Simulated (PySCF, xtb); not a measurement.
3-silylpropylsilane (C3H12Si2), SMILES [SiH3]CCC[SiH3]. Other conformers were not sampled.

Harmonic wavenumbers (cm⁻¹) from GFN2-xTB (xtb) at its own minimum, in rising order: 66, 93, 118, 192, 202, 285, 394, 502, 521, 549, 554, 690, 711, 749, 782, 783, 790, 791, 804, 811, 830, 955, 979, 1112, 1118, 1139, 1247, 1288, 1318, 1357, 1479, 1481, 1512, 2241, 2244, 2248, 2251, 2254, 2257, 2925, 2944, 2952, 2959, 2972, 2974.

What does PBE-D3(BJ)/def2-SVP (PySCF 2.14.0) give at its own minimum? (The exact figures need the calculation; the answer reports its results.)

58, 85, 131, 170, 201, 257, 376, 476, 501, 573, 579, 657, 693, 747, 830, 882, 893, 908, 909, 910, 913, 922, 926, 1066, 1075, 1087, 1207, 1207, 1274, 1318, 1374, 1377, 1419, 2151, 2151, 2159, 2163, 2165, 2165, 2954, 2964, 2968, 2997, 3021, 3022. Paired by order, the mean absolute difference is 53 cm⁻¹ and the zero-point energies are 82.1 and 81.3 kcal/mol.
